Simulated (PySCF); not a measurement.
How methods differ on the ionisation energy of Hs(82+)

Hs(82+) [Ar] 3d8 (3F) → Hs(83+) [Ar] 3d7 (4F), as a difference of total energies. Computed with PySCF 2.14 in an uncontracted even-tempered set (16 s from 31 bohr⁻², ratio 2.5; 13 p from 40 bohr⁻², ratio 2.5; 7 d from 40 bohr⁻², ratio 2.5; 4 f from 150 bohr⁻², ratio 2.7; 3 g from 230 bohr⁻², ratio 2.7), with scalar relativity by spin-free X2C-1e. Correlated levels: outer shells: [Ne] frozen; virtual orbitals above 40 to 60 times the deepest correlated orbital energy dropped. The calculations carry no spin-orbit coupling.

| method | ionisation energy (eV) |
| --- | --- |
| UHF | 11777.5 |
| LDA | 11774.9 |
| PBE | 11775.7 |
| PBE0 | 11776.7 |
| r2SCAN | 11779.5 |
| revPBE | 11775.7 |
| TPSS | 11772.8 |
| MP2 (outer shells) | 11779.1 |
| SCS-MP2 (outer shells) | 11779.0 |

Spin-orbit coupling is strong in these open shells (close to jj coupling). The scalar numbers leave it out and a first-order estimate fails, so it can dominate the gap to the real levels.

Breit and QED terms and the two-electron picture change are absent.

For comparison: 11610 ± 170 eV (theoretical estimate listed by NIST; NIST Atomic Spectra Database, ionization energies).
